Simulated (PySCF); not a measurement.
# Cost of excited-state runs on `C[Si](O)(O)[C@@H]1C[C@H]1F`, C4H9FO2Si

Bonds (- single, = double, # triple, : aromatic): C1-Si2, Si2-O3, Si2-O4, Si2-C5, C5-C6, C6-C7, C7-F8, C7-C5. C1 carries H9, H10, H11; O3 carries H12; O4 carries H13; C5 carries H14; C6 carries H15, H16; C7 carries H17. Stereochemistry as in C[Si](O)(O)[C@@H]1C[C@H]1F. H16 is cis to Si2 on the ring; H15 is trans to Si2 on the ring.

PySCF with density fitting, on 1 thread of an Arm Neoverse V1, shared host. Command: `OMP_NUM_THREADS=1 python excited_run.py task.json out`

(1) How long does this run take, and how much memory?
- circular dichroism and optical rotation, wB97X-D/def2-SVPD; 12 states; writes grids

Results:

(1) 
| run | level | basis functions | wall time | peak memory (GiB) |
| --- | --- | --- | --- | --- |
| circular dichroism and optical rotation | wB97X-D/def2-SVPD | 245 | 3.4 min | 1.1 |

Times from a shared host are rough.
